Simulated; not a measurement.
Program: an electronic-structure code.

Input file:

```yaml
crystal:
  periodic: [false, false, false]
  atoms:
    - { symbol: Si, position_ang: [-0.301078, -0.067659, 0.23399] }
    - { symbol: O, position_ang: [-0.513219, -0.524056, 1.783563] }
    - { symbol: Si, position_ang: [-1.665384, -0.064966, 2.938574] }
    - { symbol: H, position_ang: [-3.042408, -0.384934, 2.446996] }
    - { symbol: H, position_ang: [-1.355617, -0.849977, 4.170256] }
    - { symbol: H, position_ang: [-1.562869, 1.402788, 3.212737] }
    - { symbol: F, position_ang: [1.142974, 0.583217, 0.002233] }
    - { symbol: F, position_ang: [-1.397979, 1.038815, -0.148175] }
    - { symbol: F, position_ang: [-0.482817, -1.29264, -0.780916] }
    - { symbol: "N", position_ang: [2.038126, -2.387614, 0.928278] }
    - { symbol: H, position_ang: [1.424016, -2.674698, 0.157793] }
    - { symbol: H, position_ang: [2.447716, -1.488251, 0.65268] }
    - { symbol: H, position_ang: [1.42424, -2.190827, 1.72729] }
basis:
  gaussian: { orbitals: "6-31G*" }
hamiltonian:
  xc: pbe
  dispersion: d4
neb:
  order_check: false
  images: 5
  f_tol: 0.03
  max_iterations: 8
  initial_path: linear
  final_atoms:
    - { symbol: Si, position_ang: [0.45592538, -0.31272451, -0.55617751] }
    - { symbol: O, position_ang: [0.3117941, -0.59698559, 3.21057605] }
    - { symbol: Si, position_ang: [-1.34493828, -0.41896765, 3.30482424] }
    - { symbol: H, position_ang: [-2.07036599, -1.50113682, 2.53523121] }
    - { symbol: H, position_ang: [-1.72247147, -0.53144717, 4.75055536] }
    - { symbol: H, position_ang: [-1.85994501, 0.89596339, 2.78374411] }
    - { symbol: F, position_ang: [1.68652422, 0.70762087, -0.55943261] }
    - { symbol: F, position_ang: [-0.88082131, 0.4120094, -0.06079816] }
    - { symbol: F, position_ang: [0.2020677, -0.77946913, -2.070145] }
    - { symbol: "N", position_ang: [0.83008205, -1.5825319, 0.54854247] }
    - { symbol: H, position_ang: [0.1528393, -2.34590742, 0.62896796] }
    - { symbol: H, position_ang: [1.77850912, -1.96323366, 0.49869393] }
    - { symbol: H, position_ang: [0.61650119, -0.8839918, 2.31071696] }
  spring: -5.0
```

Launched with:

```bash
$ dft run input.yaml --threads 4 --pin off --max-ram 5120MiB --backend cpu --events-out ev --progress --plain --runs-dir out
```

Problem. What happens when this is run?

Solution. The program refused the input.

```
Error: invalid value for `neb.spring`: must be finite and > 0; got -5 eV/Å²
```

Time and hardware: a run of the PBE-D4/6-31G* path search behind this (13 atoms in its input) lasted 0.02 s of wall time on 4 threads of AMD EPYC 9R45 (Zen 5). The host was shared with other jobs. The program was a development build.
